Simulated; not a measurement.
The numbers below are computed, except where a source is named.
Ionisation of U, [Rn] 5f3 6d1 7s2, to U+, [Rn] 5f3 7s2, under several functionals. Scalar-relativistic Kohn-Sham, spin-polarised, spherical densities, point nucleus; open shells are filled with parallel spins first (spin-orbit coupling, left out, can overturn this in heavy ions); a radial shooting solver on a logarithmic mesh with Libxc functionals.

functional,E(U) (hartree),Exc (hartree),IE (eV),-e(HOMO) (eV),<r> HOMO (bohr),IE error (eV)
BLYP,-27980.3808,-473.1343,5.503,2.440,3.218,-0.691
RPBE,-27979.8499,-472.6463,5.669,2.653,3.195,-0.525
OLYP,-27988.1958,-481.2908,5.482,2.463,3.162,-0.712
revPBE,-27979.6463,-472.4420,5.675,2.651,3.191,-0.519
PBE,-27979.1190,-471.9106,5.719,2.681,3.194,-0.475
PBEsol,-27972.2842,-465.1275,5.754,2.707,3.184,-0.440

NIST Atomic Spectra Database: 6.194 eV (measured). Closest: PBEsol. The Delta-SCF values span 0.27 eV, the total energies 15.91 hartree. The highest occupied level is 6d. Open shells are spherical and high-spin; term and fine-structure splittings are not resolved. Spin-orbit splitting is averaged out at the scalar-relativistic level.

Cost: 12 timed runs behind this took 0.28 to 0.31 s of wall time each (median 0.29 s), on one thread (processor not recorded).
